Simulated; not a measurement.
Xe V, configuration [Kr] 4d9.5 5s2 5p2 4f0.5 (fractional occupations, a model configuration).

All-electron calculation, scalar-relativistic Kohn-Sham, HCTH/407, spin-polarised, spherical densities, finite nucleus; open shells are filled with parallel spins first (spin-orbit coupling, left out, can overturn this in heavy ions); Fermi nuclear charge, rms radius 4.7859 fm. Program: a radial shooting solver on a logarithmic mesh with Libxc functionals.

Energy parts (eV):
| part | energy |
|---|---|
| total | -202622.057 |
| kinetic | 213046.861 |
| electron-nucleus | -487872.251 |
| Hartree | 77365.989 |
| exchange-correlation | -5162.656 |

Orbitals (lengths in bohr, moments of r in powers of bohr; <r^-3> diverges for s and p1/2; r(90%) holds 90 % of the orbital's charge):
| orbital | occ. | eigenvalue (eV) | <r^2> | <r^-3> | r(90%) |
|---|---|---|---|---|---|
| 1s up | 1 | -34413.65 | 0.0009646 | - | 0.0480 |
| 1s down | 1 | -34413.52 | 0.0009646 | - | 0.0480 |
| 2s up | 1 | -5407.523 | 0.01549 | - | 0.177 |
| 2s down | 1 | -5407.255 | 0.01549 | - | 0.177 |
| 2p up | 3 | -4860.721 | 0.01227 | 6171 | 0.163 |
| 2p down | 3 | -4860.452 | 0.01227 | 6171 | 0.163 |
| 3s up | 1 | -1148.452 | 0.1071 | - | 0.450 |
| 3s down | 1 | -1148.177 | 0.1071 | - | 0.450 |
| 3p up | 3 | -971.6139 | 0.1072 | 1194 | 0.456 |
| 3p down | 3 | -971.3070 | 0.1071 | 1194 | 0.456 |
| 3d up | 5 | -709.2829 | 0.09284 | 164.9 | 0.440 |
| 3d down | 5 | -708.9342 | 0.09280 | 164.9 | 0.439 |
| 4s up | 1 | -248.9476 | 0.5754 | - | 1.03 |
| 4s down | 1 | -247.8828 | 0.5750 | - | 1.03 |
| 4p up | 3 | -192.6267 | 0.6577 | 241.2 | 1.11 |
| 4p down | 3 | -191.5489 | 0.6560 | 241.2 | 1.11 |
| 4d up | 5 | -110.1899 | 0.8657 | 26.07 | 1.31 |
| 4d down | 4.5 | -108.9532 | 0.8552 | 26.24 | 1.29 |
| 5s up | 1 | -64.2806 | 3.177 | - | 2.40 |
| 5s down | 1 | -60.9834 | 3.286 | - | 2.47 |
| 5p up | 2 | -50.0424 | 4.026 | 38.14 | 2.71 |
| 5p down | 0 | -47.1303 | 4.393 | 35.39 | 2.88 |
| 5d up | 0 | -30.8283 | 6.736 | 3.440 | 3.56 |
| 5d down | 0 | -29.7890 | 7.234 | 2.663 | 3.58 |
| 4f up | 0.5 | -29.4572 | 2.834 | 1.854 | 2.54 |
| 4f down | 0 | -27.4907 | 3.063 | 1.856 | 2.73 |
| 6s up | 0 | -26.1353 | 13.76 | - | 4.93 |
| 6s down | 0 | -26.1110 | 10.65 | - | 4.25 |

The highest occupied level is 4f up at -29.457 eV. The configuration is held as typed, so some empty levels lie below it. The density falls to 0.001 e/bohr^3 at r = 3.42 bohr. The spin density at the nucleus is -1.4139 e/bohr^3 (1s -0.6969, 2s -0.4040, 3s -0.3222, 4s 0.4608, 5s -0.4517). Summed over all electrons, <r^2> = 31.09 bohr^2, which gives a Langevin (diamagnetic) susceptibility term of -24.6 x 10^-6 cm^3/mol. Spin moment in Bohr magnetons: 3.

Run time: the calculation behind this needed 0.23 s on one thread (processor not recorded).
